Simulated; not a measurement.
Abstraction of Cl: C4H9Cl + Si2H3Cl2 → C4H9 + Si2H3Cl3

Species: C4H9Cl (1-chlorobutane) `CCCCCl`, singlet; Si2H3Cl2 `Cl[SiH][SiH2]Cl`, doublet; C4H9 (1-butyl radical) `[CH2]CCC`, doublet; Si2H3Cl3 `Cl[SiH2][SiH](Cl)Cl`, singlet. A radical takes Cl: the energy is the difference in strength between the C–Cl bond broken and the Si–Cl bond made.

Shapes, held fixed at every level: PBE0-D4/def2-TZVP. Flexible molecules stand in one conformer, not always the lowest. Programs: an electronic-structure code. The zero-point and thermal change to 298 K, harmonic and unscaled (PBE0-D4/def2-TZVP), is -8.3 kJ/mol.

**Question.** Estimate ΔH(298 K) of this reaction.

**Answer.** wB97M-V/def2-TZVPP gives ΔH(298 K) = -96.8 kJ/mol; the levels span -120.2 to -65.7. The median of the levels is -96.8. No measured value is set beside it here. Open shells run unrestricted.

| level | kind | ΔH(298 K) (kJ/mol) |
| --- | --- | --- |
| MP2/def2-SVP | perturbation theory | -84.5 |
| MP2/def2-TZVPP | perturbation theory | -91.4 |
| HF/def2-SVP | Hartree–Fock | -120.2 |
| SPW92/def2-TZVPP | LDA | -65.7 |
| r2SCAN-D4/def2-TZVPP | meta-GGA | -100.3 |
| r2SCAN0-D4/def2-TZVPP | global hybrid | -103.5 |
| wB97M-V/def2-TZVPP | range-separated hybrid | -96.8 |

Timing: 28 timed runs behind this (inputs of 7 to 14 atoms) took 0.8 s to 2.7 min of wall time each (median 6.5 s), on 4 threads of various Arm Neoverse and Intel Xeon processors (where recorded). Some hosts were shared, and the program was a development build.
